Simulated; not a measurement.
Species: Cm IV. Configuration: [Rn] 5f7.

Method: scalar-relativistic Kohn-Sham, PBE, spin-polarised, spherical densities, point nucleus; open shells are filled with parallel spins first (spin-orbit coupling, left out, can overturn this in heavy ions); computed with a radial shooting solver on a logarithmic mesh with Libxc functionals.

Energy parts (Ry):
total: -62449.0037
kinetic: 75029.2332
electron-nucleus: -159360.3536
Hartree: 22901.4919
exchange-correlation: -1019.3753

Orbitals (lengths in bohr, moments of r in powers of bohr; <r^-3> diverges for s and p1/2):
orbital  occ.  eigenvalue (Ry)  <r^-3>
1s up       1        -9482.020       -
1s down     1        -9482.020       -
2s up       1        -1803.918       -
2s down     1        -1803.916       -
2p up       3        -1473.499   57110
2p down     3        -1473.497   57120
3s up       1        -463.1853       -
3s down     1        -463.1239       -
3p up       3        -372.4834   14090
3p down     3        -372.4186   14090
3d up       5        -299.4074    1502
3d down     5        -299.3567    1502
4s up       1        -122.4479       -
4s down     1        -122.4086       -
4p up       3        -92.89805    3791
4p down     3        -92.86583    3789
4d up       5        -65.10917   371.4
4d down     5        -65.07330   371.3
4f up       7        -36.31379   84.53
4f down     7        -36.25543   84.52
5s up       1        -29.32583       -
5s down     1        -29.13214       -
5p up       3        -20.03366   936.8
5p down     3        -19.77970   947.2
5d up       5        -10.76734   76.14
5d down     5        -10.46077   77.16
5f up       7         -2.37084   8.759
5f down     0         -2.06510   8.496
6s up       1         -5.99696       -
6s down     1         -5.70664       -
6p up       3         -3.73135   156.8
6p down     3         -3.51777   146.9

The highest occupied level is 5f up at -32.257 eV. Summed over all electrons, <r^2> = 50.12 bohr^2, which gives a Langevin (diamagnetic) susceptibility term of -39.7 x 10^-6 cm^3/mol. Spin moment in Bohr magnetons: 7. The density falls to 0.001 e/bohr^3 at r = 3.44 bohr. For comparison, the ionisation energy in NIST's Atomic Spectra Database is 37.7 eV (semi-empirical). In exact Kohn-Sham theory the highest level is minus the ionisation energy, but local and semilocal functionals leave it too shallow, through self-interaction and a potential that decays too fast; potentials with the right tail come closer.

Run time: the run behind this took 0.48 s on one thread (processor not recorded).
